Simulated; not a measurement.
Reactions of `CBCBO`.

Program: an electronic-structure code. Geometries: PBE0-D4/def2-TZVP. ΔE: electronic, gas phase. CCSD(T)/CBS adds triple-zeta CCSD(T) − MP2 to the extrapolated MP2 energy (def2 sets, frozen cores). This one scheme is used for every species. DFT in def2-TZVPP. B3LYP here is the variant with VWN-RPA as its local correlation; programs differ in this. For Ge outer-core shells are correlated without core-valence functions, which leaves a few kJ/mol of doubt a bond. Scalar relativity is left out up to krypton. One conformer a species, not always the lowest.

```json
{"reaction": "`CBCBO` + NH₃ → `NBO` + `CBC`", "B3LYP-D4 (kJ/mol)": "-103"}
{"reaction": "`CBCBO` + H–F → `OBCF` + `BC`", "B3LYP-D4 (kJ/mol)": "113"}
{"reaction": "`CBCBO` + `NCF` → `CBNCF` + `CBO`", "B3LYP-D4 (kJ/mol)": "-122"}
{"reaction": "`CBCBO` + `C#CNCN` → `C#CN(C)CN` + `BCBO`", "B3LYP-D4 (kJ/mol)": "68"}
{"reaction": "`CBCBO` + `O[SiH2]O[SiH](O)O` → `CO[SiH](O)O[SiH2]O` + `BCBO`", "B3LYP-D4 (kJ/mol)": "100"}
{"reaction": "`CBCBO` + `C=C(N)S` → `C=C(N)SBO` + `CBC`", "B3LYP-D4 (kJ/mol)": "-78"}
{"reaction": "`CBCBO` + `CCl` → `OBCCl` + `CBC`", "B3LYP-D4 (kJ/mol)": "-2"}
{"reaction": "`CBCBO` + `[SiH3][GeH3]` → `C[BH][GeH2][SiH3]` + `CBO`", "B3LYP-D4 (kJ/mol)": "17"}
{"reaction": "`CBCBO` + `O[SiH2][SiH3]` → `OBO[SiH2][SiH3]` + `CBC`", "B3LYP-D4 (kJ/mol)": "-129"}
{"reaction": "`CBCBO` + `BNC` → `BN(C)BC` + `CBO`", "B3LYP-D4 (kJ/mol)": "-80"}
```

Problem. Give the CCSD(T)/CBS values in the same order. (Estimate.)

Solution. The program gave: -96, 130, -120, 67, 107, -77, 0, 15, -124, -82 kJ/mol.

Largest T1 diagnostic: 0.013, for `OBO[SiH2][SiH3]`.

Wall-clock times of runs on species here (2 to 15 atoms): PBE0-D4/def2-TZVPP single point (25 runs), 0.15 to 16 s each on 2 to 4 threads, plus one NVIDIA H100 GPU for 2 of the runs; PBE0-D4/def2-TZVP vibrational analysis (16 runs), 1.2 s to 2.8 min each on 2 to 4 threads. They ran on various AMD EPYC, Arm Neoverse and Intel Xeon processors (where recorded). Some hosts and some GPUs were shared, and the program was a development build.
